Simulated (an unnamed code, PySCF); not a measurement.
B(H)3(OMe2) (C2H9BO), SMILES B.COC (of its parts, which are bonded in the computed structure), neutral, multiplicity 1.

Geometry optimised at r2SCAN-D4/def2-SVP. The structure was generated by enumeration; whether it is a known compound was not checked.

Vertical ionisation energy (IE) and electron affinity (EA) in eV. Rows of orbital energies are one-electron estimates. Where ΔSCF, EOM or ADC give a negative EA the extra electron is unbound and the value depends on the basis.

```json
[
 {"level": "−ε(HOMO), −ε(LUMO), HF/def2-TZVP (PySCF)", "IE": "11.30", "EA": "-3.35"},
 {"level": "−ε(HOMO), −ε(LUMO), PBE/def2-TZVP (PySCF)", "IE": "6.44", "EA": "0.25"},
 {"level": "ΔSCF, PBE0/def2-SVPD (unnamed code), final states of multiplicity 2 and 2", "IE": "10.23", "EA": "-1.48"},
 {"level": "ΔSCF, PBE/def2-SVPD (unnamed code), final states of multiplicity 2 and 2", "IE": "9.89", "EA": "-1.31"}
]
```

Problem. What vertical singlet–triplet gap does ΔSCF give with PBE0/def2-SVPD (unnamed code) and with PBE/def2-SVPD (unnamed code)? (Estimate from the structure and the level; the computed values follow.)

Solution. 7.18 and 6.57 eV (triplet above singlet where positive).
